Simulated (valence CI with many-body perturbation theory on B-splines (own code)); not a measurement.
Es LXXVIII: input, log and results

Computed by configuration interaction combined with many-body perturbation theory (CI+MBPT): four valence electrons over a frozen Dirac-Fock core [Ar], radial functions for each j: 6 s, 6 p, 5 d, 5 f, 1 g, with the one-electron correlation potential Σ1 (screened to all orders), the two-electron term Σ2, the three-electron term Σ3, Breit, model QED; selected single and double excitations, second order for the rest, scaled by the run's own slope (own B-spline code, finite nucleus).

Command, and the settings that its task file holds:

```sh
python run_cv.py task.json out
```

```
atom Es  Z=99  mass_number=252  rms_radius_fm=5.8505
core [Ar]
valence 3d4
avg = 1
basis = S
breit = 1
cap = 10000
capref = 1200
cscale = 1
de = 0.0
dress = 0
ecut = 43680
eps = 2e-08
extrap = 1
h = 0.27
hh = 1
l2 = 3
lcore = 6
maxit = 60
n2 = 5
natural = 1
nlev = 21
nno = [3, 3, 3, 3, 1]
nroot = 26
nsp = [3, 3, 2, 2, 0]
pt2 = 1
qed = 1
rpa = 1
s1 = 1
s2 = 1
s3 = 1
screen = 1
tol = 2e-05
whole = 1
```

It took 23 s on 1 thread of Arm Neoverse N1 (shared host).

Log. The first blocks belong to the next ion, which gives the ionisation energy. Fields: 2J, parity (1 odd), roots, reference size, generating configurations, candidates as configurations/state functions, variational space P, stored matrix elements, Davidson steps; e2 is the range of second-order energies in hartree. The first line gives the box (bohr), its intervals, the orbitals and the steps of their self-consistent field. Window is the range of levels sought, series limit the energy at which the first omitted orbital would enter, core excitation an estimate of the first excitation out of the core, left out the lowest levels not solved, and shifts from estimates the range by which levels moved from their first estimate, all in cm⁻¹.

```
rmax 1.5 intervals 54 orbitals 40 references ['3d4', '3d3 4s', '3d3 4p'] scf 2 t 1.0
2J=3 par=0 roots 2 ref 27 generators 2 cand 795/1922 P 424/999 nnz 0 it 0
2J=3 par=0 roots 2 ref 27 generators 3 cand 387/950 P 685/1694 nnz 0 it 5
   second order: generators 4 cand 126/255 e2 -0.00000 -0.00000
reference levels 556, estimated 5, window 2418962 1/cm; series limit 55244784, core excitation 3618592
2J=0 par=0 roots 1 ref 17 generators 2 cand 824/1661 P 409/603 nnz 0 it 0
2J=0 par=0 roots 1 ref 17 generators 2 cand 749/1465 P 502/837 nnz 0 it 0
   second order: generators 3 cand 1038/2092 e2 -0.00001 -0.00001
2J=2 par=0 roots 1 ref 36 generators 1 cand 381/1873 P 573/2750 nnz 2.5e+06 it 3
2J=2 par=0 roots 1 ref 36 generators 3 cand 629/2656 P 720/3487 nnz 3.5e+06 it 4
   second order: generators 3 cand 482/1919 e2 -0.00000 -0.00000
2J=8 par=0 roots 1 ref 42 generators 1 cand 338/2636 P 580/3541 nnz 4.1e+06 it 3
2J=8 par=0 roots 1 ref 42 generators 3 cand 603/4041 P 728/4645 nnz 6.3e+06 it 4
   second order: generators 3 cand 455/2937 e2 -0.00001 -0.00001
2J=4 par=0 roots 1 ref 51 generators 2 cand 804/5220 P 564/3564 nnz 3.8e+06 it 3
2J=4 par=0 roots 1 ref 51 generators 3 cand 670/4203 P 754/5086 nnz 7.4e+06 it 5
   second order: generators 3 cand 480/2681 e2 -0.00001 -0.00001
2J=6 par=0 roots 1 ref 49 generators 2 cand 809/5711 P 522/3553 nnz 4e+06 it 3
2J=6 par=0 roots 1 ref 49 generators 3 cand 682/4705 P 720/5115 nnz 8e+06 it 3
   second order: generators 3 cand 484/3143 e2 -0.00001 -0.00001
left out: unestimated 4484924, estimated none, shifts from estimates 0 to 24
operators 1.7
```

The Davidson iterations converged.

The last digits are not significant, and no measured levels were compared; by estimate large intervals hold to a few tenths of a per cent, small ones and those within an open d or f shell to about a per cent. Only levels of the ground parity were solved; by the run's estimate the other parity begins above the list, which can be wrong where configurations are misplaced.

- Valence energy: -1573.629 hartree
- Ionisation energy: 10398 eV (NIST: 10400 ± 120 eV (theoretical))
- Reference configurations for the orbitals: 3d4, 3d3 4s, 3d3 4p
- Radial orbitals: 40
- Box radius: 1.469 bohr
- Largest variational space: 5115
- Lowest levels: (3d3/2^4) J=0 0, (3d3/2^3 3d5/2) J=1 2200000, (3d3/2^3 3d5/2) J=4 2319000, (3d3/2^3 3d5/2) J=2 2386300, (3d3/2^3 3d5/2) J=3 2419000 cm⁻¹

Levels are named by their leading jj configuration (3d3/2^4 stands for four electrons in 3d with j = 3/2), which in mixed levels can hold well under half, so a name can repeat and another be missing.
